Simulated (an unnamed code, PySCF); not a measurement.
B(Cl)2(NCO) (CBCl2NO), SMILES O=C=NB(Cl)Cl. Atoms are numbered in the order given.

```xyz
6

B      0.0000     0.0000     0.4207
Cl     0.0000     1.5127     1.3028
Cl     0.0000    -1.5127     1.3028
N      0.0000     0.0000    -0.9791
C      0.0000     0.0000    -2.1768
O      0.0000     0.0000    -3.3398
```

Geometry optimised at PBE0-D3(BJ)/def2-SVP. The structure was generated by enumeration, and PubChem lists no compound with its InChIKey, so it may never have been made. The values are those of a single conformer.

Two levels are set side by side: PBE-D3(BJ)/def2-SVP (unnamed code) and PBE0-D3(BJ)/def2-SVP (unnamed code). Each level has its own optimised geometry; the coordinates shown are those of the second. Frequencies come from the Hessian of PySCF at each geometry. Differences are taken from unrounded values.

```
quantity                            PBE0-D3(BJ)
----------------------------------  -----------
mean bond length (Å)                      1.453
bond B1–Cl2 (Å)                           1.751
bond B1–Cl3 (Å)                           1.751
bond B1–N4 (Å)                            1.400
bond N4–C5 (Å)                            1.198
bond C5–O6 (Å)                            1.163
highest harmonic wavenumber (cm⁻¹)         2514
mean harmonic wavenumber (cm⁻¹)             765
zero-point energy (kcal/mol)              13.13
```

### Question
What does PBE-D3(BJ) give, and how far is it from PBE0-D3(BJ)? (An estimate is asked for; the answer gives what the named calculation found.)

### Answer

```csv
quantity,PBE-D3(BJ),PBE-D3(BJ) minus PBE0-D3(BJ)
mean bond length (Å),1.464,0.011
bond B1–Cl2 (Å),1.762,0.011
bond B1–Cl3 (Å),1.762,0.011
bond B1–N4 (Å),1.406,0.006
bond N4–C5 (Å),1.209,0.012
bond C5–O6 (Å),1.178,0.015
highest harmonic wavenumber (cm⁻¹),2431,-82
mean harmonic wavenumber (cm⁻¹),734,-32
zero-point energy (kcal/mol),12.59,-0.54
```

GGA bonds tend to be longer and softer than those of functionals with exact exchange. Differences between two approximate levels are no errors against the true value.
